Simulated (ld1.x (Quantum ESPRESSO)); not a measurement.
## neptunium (Np): PAW pseudisation with LDA (PZ), scalar-relativistic reference atom.

* Element: Np
* Generator: ld1.x (Quantum ESPRESSO) 7.5
* Type: PAW
* Functional: LDA (PZ)
* Relativity: scalar-relativistic
* Frozen core: [Xe] 4f14 5d10
* Valence charge: 15
* Reference configuration: 5f4 6s2 6p6 6d1 7s2 7p0
* Partial waves: 6s (bound): rcut 1.90, rcutus 2.50 bohr; 7s (bound): rcut 1.90, rcutus 2.50 bohr; 6p (bound): rcut 2.30, rcutus 2.60 bohr; 7p (bound, empty): rcut 2.30, rcutus 2.60 bohr; 6d (bound): rcut 3.40, rcutus 4.05 bohr; 6d channel at 2.9 Ry: rcut 3.40, rcutus 4.05 bohr; 5f (bound): rcut 1.45, rcutus 1.60 bohr; 5f channel at 0.65 Ry: rcut 1.45, rcutus 1.60 bohr
* Local potential: all-electron potential smoothed inside 1.40 bohr (lloc = -1)
* Core correction: Bessel-smoothed model core inside 1.14 bohr
* Augmentation charge: PSQ, inside the norm-conserving radii

Poles of the logarithmic derivatives, all-electron (AE) and pseudo (PS). s: poles at 0.2, 3.3 (AE) and 0.2, 3.4 (PS) Ry. p: poles at -1.8, 1.0, 4.4 (AE) and -1.8, 1.0 (PS) Ry. d: poles at 0.0, 2.3 (AE) and 0.0, 2.3 (PS) Ry. f: poles at -0.3, 1.6, 4.4 (AE) and -0.3, 1.6, 4.4 (PS) Ry. Test radius 4.42 bohr.

- Ghost test: ghost state, extra bound levels that the all-electron valence spectrum of the same l lacks: s at -98.6 eV (p not tested); a true bound ghost makes a file unfit for plane-wave use (spherical-Bessel basis up to 400 Ry, 20 bohr box)
- Configuration tests: test run stopped at test 5 of 9 (negative rho)
- Lowest eigenvalue of the overlap operator: -0.11 (p channel); it is negative, so in a basis up to 400 Ry S is not positive definite and the file is unfit for use
- Density cutoff estimated by the generator: 318 Ry

Note: ghost state, extra bound levels that the all-electron valence spectrum of the same l lacks: s at -98.6 eV (p not tested). A true bound ghost makes a file unfit for plane-wave use. Its overlap operator is not positive definite in a basis up to 400 Ry (lowest eigenvalue p -0.11), so the file is unfit for use: the generalised eigenproblem breaks down once the basis is large enough, and its test numbers describe a broken file.

Cost: the run behind this took 2.4 s of wall time on one thread (processor not recorded).
